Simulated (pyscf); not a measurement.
O=Mo(=O)(OH)–OH (SMILES [O]=[Mo](=[O])([OH])[OH]) -> O=Mo(=O)(OH)–OH (SMILES [O]=[Mo](=[O])([OH])[OH]) (hydrogen shift; singlet surface; H–O broken, H–O formed). Optimised with ωB97X-D3(BJ)/def2-SVP in PySCF. Energies in eV from the reactant's lowest minimum found.

```csv
level,barrier,reaction energy
ωB97X-D3(BJ)/def2-TZVP,2.30,0.00
PBE/def2-TZVP,___,0.00
B3LYP-D3(BJ)/def2-TZVP,2.23,0.00
PBE0-D3(BJ)/def2-TZVP,2.16,0.00
M06-2X/def2-TZVP,___,0.00
ωB97M-D3(BJ)/def2-TZVP,2.29,0.00
```

Problem. Fill in the missing entries.

Solution. 
- PBE/def2-TZVP, barrier: 1.95
- M06-2X/def2-TZVP, barrier: 2.32

The functionals in the table span 0.37 eV in this barrier, from PBE to M06-2X. At the saddle there is also a short H–Mo contact that neither side keeps, as the hydrogen passes between two oxygens bound to the same Mo. This is the saddle that the search found; another between the same sides may lie lower. Elements past Kr carry the def2 core potentials, without spin-orbit coupling.
